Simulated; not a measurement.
Nb26+, configuration [Ne] 3s2 3p3.

All-electron calculation, non-relativistic Kohn-Sham, LDA (Slater exchange, Perdew-Wang correlation), spin-unpolarised, spherical densities, point nucleus; relativity is left out, which matters for an element this heavy. Program: a radial shooting solver on a logarithmic mesh with Libxc functionals.

Energy parts (hartree):
part                       energy
total                 -3288.75653
kinetic                3287.48022
electron-nucleus      -7079.53854
Hartree                 576.39812
exchange-correlation    -73.09633

Orbitals (lengths in bohr, moments of r in powers of bohr):
| orbital | occ. | eigenvalue (hartree) | <r> |
|---|---|---|---|
| 1s | 2 | -719.1873 | 0.03723 |
| 2s | 2 | -136.5125 | 0.1610 |
| 2p | 6 | -129.4996 | 0.1379 |
| 3s | 2 | -51.06042 | 0.3974 |
| 3p | 3 | -48.59354 | 0.3820 |

The highest occupied level is 3p at -1322.3 eV. For comparison, the ionisation energy in NIST's Atomic Spectra Database is 1368 eV (semi-empirical). In exact Kohn-Sham theory the highest level is minus the ionisation energy, but local and semilocal functionals leave it too shallow, through self-interaction and a potential that decays too fast; potentials with the right tail come closer. Summed over all electrons, <r^2> = 1.066 bohr^2, which gives a Langevin (diamagnetic) susceptibility term of -0.844 x 10^-6 cm^3/mol. Virial ratio -V/T = 2.00039.

Beside tabulated values, note that spin-unpolarised runs miss the spin-polarisation part of the exchange energy of open shells.

The calculation behind this needed 0.05 s on one thread (processor not recorded).
